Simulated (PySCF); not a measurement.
Species: C3H11NSSi2.
Cartesian coordinates in Å at the GFN2-xTB level; atoms count from 1:
```
atom  x, y, z in Å
Si1    3.8874    0.5008   -0.6020
N2     2.3696    0.0066    0.0726
Si3    0.8517   -0.0870   -0.7207
S4    -0.5377   -0.5404    0.8445
C5    -2.0027   -0.7663   -0.1721
C6    -3.3347   -0.3988    0.3968
C7    -2.7313    0.4309   -0.6946
H8     4.0255    1.9597   -0.5603
H9     3.8746    0.0403   -1.9873
H10    4.9193   -0.1419    0.2082
H11    2.3507   -0.1133    1.0727
H12    0.8230   -1.1756   -1.6958
H13    0.4564    1.1722   -1.3508
H14   -1.9286   -1.6465   -0.7958
H15   -3.3516    0.0151    1.3929
H16   -4.1787   -1.0327    0.1686
H17   -2.3486    1.4047   -0.4306
H18   -3.1532    0.3785   -1.6875
```

Computed at PBE0/pcSseg-1 (PySCF, non-relativistic), with Q(14N) = 0.02044 b, Q(33S) = −0.0678 b: N2, 14N (I = 1): χzz = -3.891 MHz, η = 0.385; S4, 33S (I = 3/2): χzz = 36.69 MHz, η = 0.821.

**Question.** Find the zero-field quadrupole resonance frequencies of 14N at N2.

**Answer.** From ν± = (3/4)|χ|(1 ± η/3) and ν0 = |χ|η/2: ν+ 3.293 MHz, ν− 2.544 MHz, ν0 0.749 MHz (nitrogen bridging silicon atoms).

**Question.** Where would the pure quadrupole (NQR) lines of 33S at S4 fall for the rigid, isolated species?

**Answer.** From ν = (|χ|/2)√(1 + η²/3): ν = 20.30 MHz (sulfur bonded to C and Si).

In a crystal, neighbours and librations shift these lines. GFN2-xTB bond lengths can be off by several hundredths of an ångström, more for odd bonds, and the gradients follow them. A larger basis could move these couplings by a tenth or more.

One conformer stands for the species.

Timing: the PBE0/pcSseg-1 NMR shielding run behind this (18 atoms in its input) needed 43 s (wall time) on one thread of Arm Neoverse V1, with a peak memory of 0.86 GiB. The host was shared, so the time is rough.
